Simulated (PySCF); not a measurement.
Point-charge models of Cu(THT)(SiH3), `[SiH3][Cu]<-[S]1CCCC1` against its computed dipole.

Coordinates (PBE0-D3(BJ)/def2-SVP, Å) and charges (e) from the PBE0/pcSseg-1 (pcSseg-2 on Cu) density (PySCF):

```csv
atom,x,y,z,Mulliken,IAO,Hirshfeld,ESP-fitted
Cu1,-1.369,0.429,-1.224,+0.0325,+0.3139,+0.0923,+0.1905
S2,-1.349,0.418,1.069,-0.0312,+0.0823,+0.0808,-0.1457
C3,0.236,1.342,1.287,-0.2864,-0.3321,-0.0590,-0.0196
C4,1.279,0.308,1.698,-0.2262,-0.2558,-0.0622,-0.1695
C5,0.920,-1.001,1.005,-0.2440,-0.2547,-0.0648,-0.0758
C6,-0.558,-1.228,1.272,-0.2895,-0.3305,-0.0604,-0.0880
H7,0.080,2.124,2.042,+0.1732,+0.1647,+0.0520,+0.0904
H8,0.485,1.822,0.330,+0.1842,+0.1581,+0.0435,+0.0836
H9,2.290,0.655,1.436,+0.1522,+0.1555,+0.0556,+0.0885
H10,1.252,0.166,2.791,+0.1349,+0.1385,+0.0438,+0.0920
H11,1.087,-0.914,-0.082,+0.1568,+0.1473,+0.0417,+0.0686
H12,1.523,-1.846,1.372,+0.1494,+0.1527,+0.0544,+0.0695
H13,-1.034,-1.930,0.574,+0.1855,+0.1678,+0.0534,+0.1039
H14,-0.745,-1.570,2.301,+0.1671,+0.1535,+0.0460,+0.1080
Si15,-1.101,0.333,-3.477,+0.0594,-0.1209,+0.0046,-0.3549
H16,0.287,0.690,-3.957,-0.1108,-0.1168,-0.1097,-0.0161
H17,-1.998,1.247,-4.274,-0.1013,-0.1101,-0.1048,-0.0105
H18,-1.342,-1.028,-4.084,-0.1058,-0.1134,-0.1074,-0.0147
```

Q: What dipole does each set of charges give (1 e·Å = 4.803 D), and what does the density give?

A: The full density gives (2.34, -0.70, 7.19) D, 7.59 D in size; dipole vectors point from the negative to the positive end.

```
    scheme    μx     μy    μz  size (D)  share of the full size (%)  angle to the full dipole (°)
  Mulliken  2.53  -0.68  6.48      7.00                          92                             3
       IAO  0.96  -0.26  7.81      7.88                         104                            11
 Hirshfeld  1.00  -0.29  7.13      7.21                          95                            10
ESP-fitted  2.30  -0.69  7.24      7.62                         100                             0
```

Q: Which set comes closest?

A: Length of the difference vector: ESP-fitted 0.06 D, Mulliken 0.73 D, Hirshfeld 1.40 D, IAO 1.58 D. Closest: ESP-fitted. The schemes that divide the density aren't constrained to reproduce the dipole.

Q: What is left for the Hirshfeld atoms' own dipoles?

A: The Hirshfeld atoms' densities add up to the full density, so μ = Σ q r + Σ (atomic dipoles). The atomic dipoles sum to (2.34, -0.70, 7.19) − (1.00, -0.29, 7.13) = (1.34, -0.41, 0.06) D, 1.40 D in size.

Q: With the origin at the mean of the coordinates, (-0.003, 0.001, 0.004) Å, which are the largest single terms, by size, of the Mulliken dipole along the direction of the full one?

A: H17 +2.33, C4 -2.14, H18 +2.13, H16 +1.98, H10 +1.95 D; all 18 atoms together +6.98 D. The single terms depend on the origin, their sum doesn't.

Q: Give the size of the full dipole in other units.

A: 7.59 D = 2.987 au = 1.581 e·Å = 25.33 × 10⁻³⁰ C·m.

Isolated species at its PBE0-D3(BJ)/def2-SVP geometry, gas phase.

Run time: the PBE0/pcSseg-1 Cu:pcSseg-2 NMR shielding run behind this (18 atoms in its input) took 96 s (wall time) on one thread of Intel Xeon Platinum 8259CL, with a peak memory of 1.5 GiB. The host was shared with other jobs.
